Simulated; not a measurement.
Reactions of C$_{2}$H$_{9}$AlOSi (`[CH3][Al]([SiH3])[CH2]O`).

Computed with an electronic-structure code on PBE0-D4/def2-TZVP structures; ΔE is electronic, products minus reactants. CBS: MP2 limit from def2 TZ/QZ plus the TZ coupled-cluster correction, frozen cores. This one scheme is used for every species. Each species was taken in one conformer, which may not be the lowest.

(1) Order these by ΔE at CCSD(T)/CBS, lowest first. (An estimate is asked.)
A. `[CH3][Al]([SiH3])[CH2]O` + `BO` → `[CH3][Al]([SiH3])[BH]O` + CH₃OH
B. `[CH3][Al]([SiH3])[CH2]O` → `C[C](O)([AlH2])[SiH3]`
C. `[CH3][Al]([SiH3])[CH2]O` + `OBO` → `OBOCO` + `[CH3][AlH][SiH3]`
D. `[CH3][Al]([SiH3])[CH2]O` + `[AlH2][BH]Cl` → `[CH3][Al]([SiH3])[Cl]` + `OC[BH][AlH2]`
E. `[CH3][Al]([SiH3])[CH2]O` + `C#C[SiH3]` → `[CH3][AlH][SiH3]` + `C#C[SiH2]CO`
F. `[CH3][Al]([SiH3])[CH2]O` + `[AlH2][BH]Cl` → `[CH3][Al]([AlH2])[SiH3]` + `OCBCl`

Largest T1 diagnostic: 0.014, for `[CH3][Al]([SiH3])[BH]O`.

Results:

(1) D (-1.00 eV), F (-0.61 eV), E (-0.02 eV), A (+0.25 eV), C (+0.39 eV), B (+0.63 eV).

Wall times of runs on species here: PBE0-D4/def2-TZVP vibrational analysis (11 runs), 13 s to 4.4 min each. They ran on 2 to 4 threads of various AMD EPYC, Arm Neoverse and Intel Xeon processors (where recorded). Some shared hosts; development build.
